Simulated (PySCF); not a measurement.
**Heavy-atom effects in BiH2(SiMe3) ([H][Bi]([H])[Si](C)(C)C, C3H11BiSi)**

Bonds: Bi1-Si4, Si4-C5, Si4-C6, Si4-C7. Bi1 carries H2, H3; C5 carries H8, H9, H10; C6 carries H11, H12, H13; C7 carries H14, H15, H16.

Method: GIAO shieldings at PBE0/pcSseg-1 (x2c-TZVPall-2c with s functions decontracted on Bi, pcSseg-1 with s functions decontracted on Si), isolated molecule, finite nuclei, PBE0-D3(BJ)/def2-SVP geometry; PySCF 2.14.0.

Equivalent atoms are averaged.

Isotropic shieldings, spin-free X2C:
```tsv
atoms	σ (ppm)
Bi1	6799
Si4	338.2
C5/C6/C7	178.5
H2/H3	28.03
H8/H9/H10/H11/H12/H13/H14/H15/H16	30.83
```

(1) What does spin–orbit coupling add to each value?

(2) How much does spin–orbit coupling lower the total energy, and what happens to the HOMO–LUMO gap?

Results:

(1) 
| atoms | place against the nearest atom past Zn | spin change | σ, full (ppm) |
| --- | --- | --- | --- |
| Bi1 | itself | +5664 | 12463 |
| Si4 | bonded | +30.7 | 368.9 |
| C5/C6/C7 | 2 bonds away | -3.6 | 175.0 |
| H2/H3 | bonded | +3.33 | 31.36 |
| H8/H9/H10/H11/H12/H13/H14/H15/H16 | 3 bonds away | -0.45 | 30.38 |

Spin change: spin–orbit X2C less spin-free X2C; at a heavy nucleus it also holds the spin-dependent field terms, which shield all compounds of the element alike (a few ppm at F already). Among H and C the largest spin change is at C5/C6/C7 (2 bonds away): deshielded by 3.6 ppm, so its chemical shift rises against a spin-free estimate.

(2) With screened-nuclear spin–orbit coupling the energy falls by 729.8 eV, nearly all of it in the cores of the heavy atoms; the gap goes from 6.60 to 6.21 eV.

Of two timed runs behind this (inputs of 16 atoms), the shorter took 58 s of wall time and the longer 3.1 min, on one thread of AMD EPYC 9B45. The hosts were shared with other jobs, which can slow a run.
